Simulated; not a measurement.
Reactions of `C[SiH2][Al]([F])[Cl]`.

Gas-phase electronic energies from the program, PBE0-D4/def2-TZVP geometries. CCSD(T)/CBS adds triple-zeta CCSD(T) − MP2 to the extrapolated MP2 energy (def2 sets, frozen cores). This one scheme is used for every species. DFT in def2-TZVPP. Elements past krypton have def2 core potentials. For Ge, Sn outer-core shells are correlated without core-valence functions, which leaves a few kJ/mol of doubt a bond. Scalar relativity is left out up to krypton. Each species was taken in one conformer, which may not be the lowest.

```json
{"reaction": "`C[SiH2][Al]([F])[Cl]` + H–F → `[F][Al]([F])[Cl]` + `C[SiH3]`", "CCSD(T)/CBS(def2) (kJ/mol)": "-165"}
{"reaction": "`C[SiH2][Al]([F])[Cl]` + `FC(F)Cl` → `C[SiH2][Al]([F])[F]` + `FC(Cl)Cl`", "CCSD(T)/CBS(def2) (kJ/mol)": "?"}
{"reaction": "`C[SiH2][Al]([F])[Cl]` + `O[Si](O)(O)O` → `O[Si](O)(O)[O][Al]([F])[Cl]` + `C[SiH3]`", "CCSD(T)/CBS(def2) (kJ/mol)": "-147"}
{"reaction": "`C[SiH2][Al]([F])[Cl]` + `CO[SiH2][GeH3]` → `CO[SiH](C)[GeH3]` + `[F][Al]([SiH3])[Cl]`", "CCSD(T)/CBS(def2) (kJ/mol)": "?"}
{"reaction": "`C[SiH2][Al]([F])[Cl]` + `OBS` → `C[SiH2]BS` + `[OH][Al]([F])[Cl]`", "CCSD(T)/CBS(def2) (kJ/mol)": "3"}
{"reaction": "`C[SiH2][Al]([F])[Cl]` + `[CH3][SnH]([OH])[SH]` → `C[O][SnH]([CH3])[SH]` + `[F][Al]([SiH3])[Cl]`", "CCSD(T)/CBS(def2) (kJ/mol)": "96"}
{"reaction": "`C[SiH2][Al]([F])[Cl]` + NH₃ → `[NH2][Al]([F])[Cl]` + `C[SiH3]`", "CCSD(T)/CBS(def2) (kJ/mol)": "?"}
{"reaction": "`C[SiH2][Al]([F])[Cl]` + `FC(F)(F)C1=CC(C(F)(F)F)=[O+][Al-]([F])([F])[O]1` → `FC(F)(F)C1=CC(C(F)(F)F)=[O+][Al-]([F])([Cl])[O]1` + `C[SiH2][Al]([F])[F]`", "CCSD(T)/CBS(def2) (kJ/mol)": "2"}
{"reaction": "`C[SiH2][Al]([F])[Cl]` + GeH₄ → `[F][Al]([Cl])[GeH3]` + `C[SiH3]`", "CCSD(T)/CBS(def2) (kJ/mol)": "-26"}
{"reaction": "`C[SiH2][Al]([F])[Cl]` + `N#C[Si](Cl)(C#N)C#N` → `C[SiH](Cl)[Al]([F])[Cl]` + `N#C[SiH](C#N)C#N`", "CCSD(T)/CBS(def2) (kJ/mol)": "-12"}
```

**Question.** Fill in the missing values. (Best estimate.)

**Answer.** Computed: `C[SiH2][Al]([F])[Cl]` + `FC(F)Cl` → `C[SiH2][Al]([F])[F]` + `FC(Cl)Cl`: -6.7 kJ/mol; `C[SiH2][Al]([F])[Cl]` + `CO[SiH2][GeH3]` → `CO[SiH](C)[GeH3]` + `[F][Al]([SiH3])[Cl]`: -12.8 kJ/mol; `C[SiH2][Al]([F])[Cl]` + NH₃ → `[NH2][Al]([F])[Cl]` + `C[SiH3]`: -85.0 kJ/mol.

Largest T1 diagnostic: 0.015, for `FC(F)(F)C1=CC(C(F)(F)F)=[O+][Al-]([F])([F])[O]1`.

Wall times of runs on species here (2 to 17 atoms): PBE0-D4/def2-TZVPP single point (26 runs), 0.15 to 15 s each on 2 to 11 threads, plus one NVIDIA H100 GPU for 3 of the runs; CCSD(T)/def2-TZVPP single point (26 runs), 0.25 s to 6.4 min each on 2 to 11 threads, plus one NVIDIA H100 GPU for 7 of the runs; PBE0-D4/def2-TZVP relaxation (26 runs), 0.76 s to 2.9 min each on 2 to 11 threads, plus one NVIDIA H100 GPU for 5 of the runs; PBE0-D4/def2-TZVP vibrational analysis (21 runs), 1.2 s to 4.1 min each on 2 to 8 threads, plus one NVIDIA H100 GPU for 2 of the runs. They ran on various AMD EPYC, Arm Neoverse and Intel Xeon processors (where recorded). Some hosts and some GPUs were shared, and the program was a development build.
